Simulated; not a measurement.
Harmonic frequencies (cm⁻¹) at PBE0-D4/def2-TZVP from the program: 155, 164, 222, 297, 317, 377, 458, 613, 699, 736, 826, 852, 901, 943, 1091, 1581, 2238, 2413, 2423, 3611, 3708.

Each molecule was computed in one conformer, which needn't be the lowest.

(1) Which molecule is it?
A. `BCOC#N`
B. `OB(F)C1=CO1`
C. `N[SiH](F)P`
D. `F[SiH2]NP`

## Answers

(1) C.

Wall-clock times of runs on species here: PBE0-D4/def2-TZVP vibrational analysis (4 runs), 1.9 to 3.6 min each. They ran on 2 threads of various Arm Neoverse processors. Shared hosts; development build.
